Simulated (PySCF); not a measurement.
CH₁₀O₂Si₃, SMILES OC[Si](O)([SiH3])[SiH3]. Atoms are numbered in the order given.

```xyz
16

O     -1.5067     2.2153    -0.0707
C     -0.7406     1.4404    -0.9626
Si     0.1824     0.1157     0.0322
O      0.8637     1.0957     1.2313
Si     1.8170    -1.0360    -1.2068
Si    -1.3396    -1.3814     1.0167
H     -0.9183     2.4694     0.6524
H     -0.0184     2.0513    -1.5437
H     -1.4224     0.9825    -1.6976
H      1.1930     0.6589     2.0220
H      1.1528    -1.8861    -2.2452
H      2.7532    -0.0881    -1.8882
H      2.6155    -1.9310    -0.3106
H     -0.6240    -2.2824     1.9771
H     -2.4013    -0.6452     1.7681
H     -1.9788    -2.2349    -0.0337
```
Charge 0, spin multiplicity 1.

The structure is a stationary point at PBE0-D3(BJ)/def2-SVP. This is a generated structure with no PubChem entry under its InChIKey; it may be hypothetical. Other conformers were not sampled.

Calculation: HF/def2-TZVP run with PySCF.

ESP charges are fitted to the potential on shells at 1.4 to 2.0 van der Waals radii. Atomic charges (e):

```
atom  Löwdin    IAO  Mulliken  meta-Löwdin  ESP fit
----  ------  -----  --------  -----------  -------
O1     -0.07  -0.59     -0.54        -0.57    -0.65
C2     -0.44  -0.28     -0.10        -0.18     0.18
Si3     0.03   0.83      0.50         0.77     0.40
O4     -0.19  -0.86     -0.69        -0.82    -0.71
Si5     0.19   0.43      0.08         0.32     0.07
Si6     0.19   0.42      0.09         0.32     0.19
H7      0.18   0.36      0.35         0.35     0.42
H8      0.11   0.11      0.10         0.08     0.01
H9      0.12   0.13      0.10         0.10     0.04
H10     0.18   0.37      0.35         0.35     0.44
H11    -0.05  -0.16     -0.04        -0.12    -0.07
H12    -0.05  -0.15     -0.04        -0.12    -0.04
H13    -0.05  -0.16     -0.05        -0.12    -0.04
H14    -0.05  -0.16     -0.05        -0.13    -0.09
H15    -0.05  -0.14     -0.03        -0.11    -0.07
H16    -0.05  -0.16     -0.04        -0.12    -0.08
```

Computed Mayer and Wiberg (Löwdin basis) orders of the bonds:
```json
[
 {"bond": "O1–C2", "Mayer": "0.91", "Wiberg": "1.57"},
 {"bond": "C2–Si3", "Mayer": "0.97", "Wiberg": "1.09"},
 {"bond": "Si3–O4", "Mayer": "0.99", "Wiberg": "1.52"},
 {"bond": "Si3–Si5", "Mayer": "0.94", "Wiberg": "1.06"},
 {"bond": "Si3–Si6", "Mayer": "0.96", "Wiberg": "1.05"},
 {"bond": "O1–H7", "Mayer": "0.87", "Wiberg": "1.01"},
 {"bond": "C2–H8", "Mayer": "0.96", "Wiberg": "0.89"},
 {"bond": "C2–H9", "Mayer": "0.96", "Wiberg": "0.89"},
 {"bond": "O4–H10", "Mayer": "0.87", "Wiberg": "1.03"},
 {"bond": "Si5–H11", "Mayer": "0.96", "Wiberg": "0.96"},
 {"bond": "Si5–H12", "Mayer": "0.97", "Wiberg": "0.96"},
 {"bond": "Si5–H13", "Mayer": "0.96", "Wiberg": "0.96"},
 {"bond": "Si6–H14", "Mayer": "0.96", "Wiberg": "0.96"},
 {"bond": "Si6–H15", "Mayer": "0.97", "Wiberg": "0.96"},
 {"bond": "Si6–H16", "Mayer": "0.96", "Wiberg": "0.96"}
]
```
